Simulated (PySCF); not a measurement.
In(H)2(Me)(HOMe) (C₂H₉InO), SMILES CO.[CH3][InH2] (of its parts, which are bonded in the computed structure), neutral, multiplicity 1.

Geometry: PBE-D3(BJ)/def2-SVP. The structure was generated by enumeration; whether it is a known compound was not checked. The def2 effective core potentials stand for the cores of In; spin–orbit coupling is left out.

All values below come from PBE-D3(BJ)/def2-SVP in PySCF.

Frequencies are harmonic and unscaled.

```tsv
mode	ν (cm⁻¹)	IR (km/mol)	moving atoms (share of kinetic energy)
1	22	1.3	C 50 %, H 38 %, O 8 %
2	32	0.1	H 96 %
3	86	3.3	H 57 %, C 23 %, O 14 %
4	112	1.5	C 40 %, H 32 %, O 22 %
5	142	2.2	H 60 %, O 22 %, C 11 %
6	227	19.1	O 65 %, H 19 %, In 12 %
7	317	38.6	H 94 %
8	353	21.6	H 87 %, O 11 %
9	442	151.1	H 90 %
10	474	45.1	C 62 %, H 26 %, In 11 %
11	530	47.7	H 93 %
12	592	160.0	H 97 %
13	677	106.1	H 84 %, C 15 %
14	702	66.4	H 83 %, C 16 %
15	1036	126.1	O 38 %, H 33 %, C 30 %
16	1049	1.8	H 66 %, C 24 %, O 10 %
17	1130	0.3	H 82 %, C 18 %
18	1134	0.3	H 77 %, C 18 %
19	1303	12.5	H 76 %, C 16 %, O 9 %
20	1383	0.7	H 95 %
21	1385	0.5	H 95 %
22	1413	2.7	H 93 %
23	1423	9.1	H 92 %
24	1430	7.5	H 97 %
25	1655	316.0	H 99 %
26	1667	214.2	H 99 %
27	2952	43.3	H 97 %
28	2978	12.2	H 97 %
29	3038	22.1	H 90 %, C 10 %
30	3079	10.3	H 91 %, C 9 %
31	3088	7.1	H 91 %, C 9 %
32	3094	8.2	H 90 %, C 10 %
33	3704	64.0	H 94 %
```
